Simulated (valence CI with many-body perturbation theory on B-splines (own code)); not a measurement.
Values are calculated unless marked as measured or tabulated.
# Hyperfine factors and g values of Pa25+

Level of theory: relativistic CI+MBPT: six valence electrons over a frozen Dirac-Fock core [Kr] 4d10 4f14, radial functions for each j: 9 s, 9 p, 8 d, 6 f, 3 g, 1 h, with the one-electron correlation potential Σ1 (screened to all orders), the two-electron term Σ2, the three-electron term Σ3, Breit, model QED; selected single and double excitations, second order for the rest, scaled by the run's own slope (own B-spline code, finite nucleus).

No measured spectrum was set against this ion. As an estimate, levels hold to about 250 cm⁻¹ or 0.2 % of their energy and the worst to 1 %, as in measured heavy ions of charge 2 to 7; those with d or f electrons hold less well. Among the levels kept, up to 280 cm⁻¹ of a level comes from second order outside the variational space, and about a tenth of that is noise between levels of different J, which matters for small intervals. The list stops below the first excitations out of the core.

A/g_I is the dipole constant over the nuclear g factor μ/I (μ in nuclear magnetons, uniformly magnetised nucleus), B/Q the quadrupole constant per barn. Both hold the static response of the core; the bare values leave it out. Large factors of s and p1/2 electrons are usually good to 5 to 10 %; those of open d and f shells near neutrality can be off by tens of per cent, and small factors of p3/2, d and f electrons come from cancelling terms and can be off by a factor of two or in sign, in half-filled shells by more. B is blank for J = 1/2, where it vanishes, and for nearly pure S terms. Energies count from the lowest level. Levels with J = 0 are left out.

Levels are named by their leading jj configuration (3d3/2^4 stands for four electrons in 3d with j = 3/2), which in mixed levels can hold well under half, so a name can repeat and another be missing.

```tsv
Level	E (cm⁻¹)	g	A/g_I (MHz)	A/g_I bare	B/Q (MHz/b)	B/Q bare
(5s^2 5p1/2^2 5p3/2^2) J=2	0	1.345	26100	23800	7090	6740
(5s^2 5p1/2 5p3/2^3) J=1	489890	1.499	-59100	-58300	-29400	-27800
(5s^2 5p1/2 5p3/2^3) J=2	511110	1.151	112000	107000	-66100	-62500
(5s^2 5p1/2^2 5p3/2 5d3/2) J=2	796860	1.051	20900	19300	-1040	-1050
(5s^2 5p1/2^2 5p3/2 5d3/2) J=1	809930	1.145	12300	11000	-24300	-22600
(5s^2 5p1/2^2 5p3/2 5d3/2) J=3	814350	1.123	18600	17100	55800	52200
(5s^2 5p1/2^2 5p3/2 5d5/2) J=4	892900	1.266	11900	10800	58600	54400
(5s^2 5p1/2^2 5p3/2 5d5/2) J=2	897570	1.284	39800	37700	-39800	-37700
(5s^2 5p1/2^2 5p3/2 5d5/2) J=3	956330	1.186	10800	10000	5260	4350
(5s^2 5p1/2^2 5p3/2 5d5/2) J=1	969940	1.070	-22900	-21300	5350	4770
(5s 5p1/2^2 5p3/2^3) J=2	1033700	1.459	251000	239000	-56000	-52900
(5s 5p1/2^2 5p3/2^3) J=1	1085900	1.154	-203000	-196000	-16200	-15200
```

Q: Take the isotope of mass number 231, with I = 3/2, μ = 1.99 μN and Q = -1.72 b. What is the hyperfine structure of (5s^2 5p1/2 5p3/2^3) J=1?

A: From the table A = -78400 MHz, B = 50600 MHz. Shifts from the centre of gravity in MHz: F = 1/2: 259000, F = 3/2: 27800, F = 5/2: -105000.

Timing: the run behind this needed 7.3 min (wall time) on one thread of Intel Xeon at 2.3 GHz. The host was shared, so the time is rough.
